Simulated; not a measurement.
Reactions of `OB(O)OC[SiH3]`.

Program: an electronic-structure code. Geometries: PBE0-D4/def2-TZVP. ΔE: electronic, gas phase. CCSD(T)/CBS is the MP2 limit (def2-TZVPP, def2-QZVPP) plus CCSD(T) − MP2 in def2-TZVPP, frozen cores. This one scheme is used for every species. Elements past krypton have def2 core potentials. For Br, Cd, Se outer-core shells are correlated without core-valence functions, which leaves a few kJ/mol of doubt a bond. Scalar relativity is left out up to krypton. One conformer a species, not always the lowest.

```json
{"reaction": "`OB(O)OC[SiH3]` + dimethylamine → `CN(C)[SiH3]` + `COB(O)O`", "HF/CBS(def2) (kJ/mol)": "-83"}
{"reaction": "`OB(O)OC[SiH3]` + `C=C[SiH](C)O` → `C=C[SiH](C)O[SiH3]` + `COB(O)O`", "HF/CBS(def2) (kJ/mol)": "-166"}
{"reaction": "`OB(O)OC[SiH3]` + H₂Se → `[SiH3]C[SeH]` + `OB(O)O`", "HF/CBS(def2) (kJ/mol)": "-69"}
{"reaction": "`OB(O)OC[SiH3]` + `[CH3][AlH][BH]S` → `OB(O)BS` + `[CH3][AlH][O]C[SiH3]`", "HF/CBS(def2) (kJ/mol)": "-28"}
{"reaction": "`OB(O)OC[SiH3]` + `[OH][Cd][Br]` → `[SiH3][O][Cd][Br]` + `COB(O)O`", "HF/CBS(def2) (kJ/mol)": "-170"}
{"reaction": "`OB(O)OC[SiH3]` + `CC(F)[SiH2]N` → `N[SiH2]C(F)[SiH3]` + `CCOB(O)O`", "HF/CBS(def2) (kJ/mol)": "-23"}
{"reaction": "`OB(O)OC[SiH3]` + `O[SiH2]F` → `F[SiH2]OC[SiH3]` + `OB(O)O`", "HF/CBS(def2) (kJ/mol)": "-18"}
{"reaction": "`OB(O)OC[SiH3]` + `C=C[O][AlH2]` → `C=COB(O)O` + `[AlH2][O]C[SiH3]`", "HF/CBS(def2) (kJ/mol)": "-7"}
{"reaction": "`OB(O)OC[SiH3]` + `CB(C)O` → `CB(C)O[SiH3]` + `COB(O)O`", "HF/CBS(def2) (kJ/mol)": "-138"}
{"reaction": "`OB(O)OC[SiH3]` + `O=Cc1ccc[nH]1` → `OB(O)c1ccc[nH]1` + `O=COC[SiH3]`", "HF/CBS(def2) (kJ/mol)": "65"}
```

Problem. Give the CCSD(T)/CBS values in the same order. (Best estimate.)

Solution. Computed: -76, -141, -81, -40, -138, -22, -13, -7, -114, 54 kJ/mol.

Largest T1 diagnostic: 0.015, for `O=COC[SiH3]`.

Wall-clock times of runs on species here (3 to 16 atoms): PBE0-D4/def2-TZVPP single point (27 runs), 0.56 to 8 s each on 2 to 4 threads, plus one NVIDIA H100 GPU for 5 of the runs; PBE0-D4/def2-TZVP vibrational analysis (18 runs), 4.5 s to 7.6 min each on 2 to 4 threads, plus one NVIDIA H100 GPU for 2 of the runs. They ran on various AMD EPYC, Arm Neoverse and Intel Xeon processors (where recorded). Some hosts and some GPUs were shared with other jobs. The program was a development build.
